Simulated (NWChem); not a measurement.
```
        SMILES  formula  geometry optimised at
-  -----------  -------  ---------------------
A   [Cl][GeH3]   GeH3Cl          PBE0/def2-SVP
B      [SiH3]S    SiH4S          PBE0/def2-SVP
C       [GeH4]     GeH4          PBE0/def2-SVP
D  [SiH3][SeH]   SiH4Se          PBE0/def2-SVP
```

Q: Rank by vertical ionisation energy (ΔSCF), lowest first, as NWChem gives it at CAM-B3LYP/def2-SVP.

A: D (9.41 eV), B (9.88 eV), A (11.25 eV), C (12.39 eV)
